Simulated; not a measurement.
Results of a calculation; reference values are marked as such.
Spin polarisation of the 7s1 shell in neutral francium. Start: [Rn] 7s(up 0.5, down 0.5); electrons of 7s are moved from spin down to spin up, other shells keep equal spins. Code: a radial shooting solver on a logarithmic mesh with Libxc functionals. Model: non-relativistic Kohn-Sham, TPSS, spin-polarised, spherical densities, point nucleus; meta-GGA in the generalised Kohn-Sham scheme.

| moment (Bohr magnetons) | E - E(0) (eV) | e(7s up) (eV) | e(7s down) (eV) | 6p down minus up (eV) | 6s down minus up (eV) |
|---|---|---|---|---|---|
| 0 | 0.000 | -1.849 | -1.849 | 0.000 | 0.000 |
| 0.25 | -0.009 | -1.919 | -1.784 | 0.015 | 0.011 |
| 0.5 | -0.033 | -1.990 | -1.740 | 0.030 | 0.022 |
| 0.75 | -0.067 | -2.048 | -1.781 | 0.045 | 0.032 |

At moment 0.75 the spin-polarisation energy is -0.067 eV and the 7s exchange splitting 0.267 eV, that is 0.356 eV per Bohr magneton; E = -I m^2/4 would give I = 0.480 eV.

Cost: 5 timed runs behind this needed 0.22 to 0.23 s of wall time each (median 0.23 s), on one thread (processor not recorded).
